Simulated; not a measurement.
Two isomers of C2H5BOSi: A = `BO[SiH2]C#C`, B = `OB1C=C1[SiH3]`.

Gas-phase electronic energies from the program, PBE0-D4/def2-TZVP geometries. CCSD(T)/CBS adds triple-zeta CCSD(T) − MP2 to the extrapolated MP2 energy (def2 sets, frozen cores). Functionals use def2-TZVPP. B3LYP here is the variant with VWN-RPA as its local correlation; programs differ in this. Each species was taken in one conformer, which may not be the lowest.

Question: Which isomer does CCSD(T)/CBS put lower? Give the gap. (Best estimate.)

Answer: the program gave: A, by 16.2 kcal/mol.

Question: Give E(B) − E(A) in kcal/mol with CCSD(T)/def2-TZVPP, MP2/def2-TZVPP, B3LYP, BLYP-D4, B3LYP-D4, ωB97M-V, CCSD/def2-TZVPP. (Best estimate.)

Answer: The calculation gave: CCSD(T)/def2-TZVPP 16.0, MP2/def2-TZVPP 16.4, B3LYP 14.2, BLYP-D4 15.1, B3LYP-D4 14.1, ωB97M-V 11.8, CCSD/def2-TZVPP 16.4. None reverses the order clearly.

Question: Does the order hold for the free energy at 298.15 K (harmonic terms from PBE0-D4)? (An estimate is asked.)

Answer: The calculation gave: Yes: G(B) − G(A) = +18.0 kcal/mol, for one conformer each. Modes under 60 cm⁻¹, often nearly free rotors, make the harmonic entropy too high.

Largest T1 diagnostic: 0.014.

At CCSD(T), def2-SVP lies −7.1 kcal/mol from the extrapolated value and def2-TZVPP −0.2 kcal/mol. In def2-TZVPP, CCSD(T) changes the Hartree–Fock value by −4.0 kcal/mol (the triples alone add −0.3 kcal/mol) and MP2 changes it by −3.6 kcal/mol.

Wall-clock times of runs on species here (10 atoms): BLYP-D4/def2-TZVPP single point (2 runs), 2.4 to 3.5 s each; B3LYP-D4/def2-TZVPP single point (2 runs), 5 to 7.5 s each; wB97M-V/def2-TZVPP single point (2 runs), 11 to 18 s each; CCSD(T)/def2-TZVPP single point (2 runs), 4 to 9.5 min each. They ran on 2 threads of Arm Neoverse V2 or Intel Xeon Platinum 8488C. The hosts were shared with other jobs. The program was a development build.
